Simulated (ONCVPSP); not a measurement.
# How hard is this arsenic ONCV potential?

```
Element                 : arsenic (As)
Generator               : ONCVPSP 4.0.1
Type                    : optimised norm-conserving Vanderbilt (ONCV)
Functional              : PBEsol
Relativity              : fully relativistic
Frozen core             : [Ar]
Valence charge          : 15
Reference configuration : 3d10 4s2 4p3
Partial waves           : 4s: rc 1.65 bohr, ncon 5, nbas 9, qcut 4.8 1/bohr, 2 projectors, debl 0.5 Ha; 4p: rc 1.95 bohr, ncon 4, nbas 8, qcut 3.5 1/bohr, 1 projector; 3d: rc 0.65 bohr, ncon 3, nbas 7, qcut 20.3 1/bohr, local
Local potential         : the d channel
Core correction         : Teter function, fcfact 5.5, rcfact 1.75
```

Open shells are filled in proportion to 2j + 1.

In the s channel the program set the typed energies aside and used -0.533, 0.250 Ha.

Problem. For each optimised wave give the share of its norm inside rc, the residual kinetic energy above qcut (Ha) and the cutoffs (Ha) for errors of 10, 1, 0.1 and 0.01 mHa per electron.

Solution.

```
         wave  norm inside rc  residual KE  10 mHa  1 mHa  0.1 mHa  0.01 mHa
           4s           0.384      3.0e-04     7.2   10.2     17.1      39.7
s projector 2           0.105      3.0e-04     6.3    9.4     34.9      99.2
     4p j=3/2           0.317      1.1e-03     2.3    6.4     42.9      53.9
     4p j=1/2           0.335      1.1e-03     2.4    6.3     43.2      54.0
     3d j=5/2           0.556      7.7e-05   155.0  180.7    203.7     591.0
     3d j=3/2           0.561      8.0e-05   155.4  181.0    204.2     597.7
```

The occupied waves need 181 Ha and 204 Ha for 1 and 0.1 mHa. Note: ghosts flagged at negative energy: s at -699.2 eV, p3/2 at -362.2 eV, p1/2 at -355.5 eV; GHOST(+) flagged for s at 86.3 eV. A true bound ghost makes a file unfit for plane-wave use. The potential misses its own reference levels by up to 0.4 eV.

Cost: the ONCVPSP run behind this took 5 s of wall time on one thread (processor not recorded).
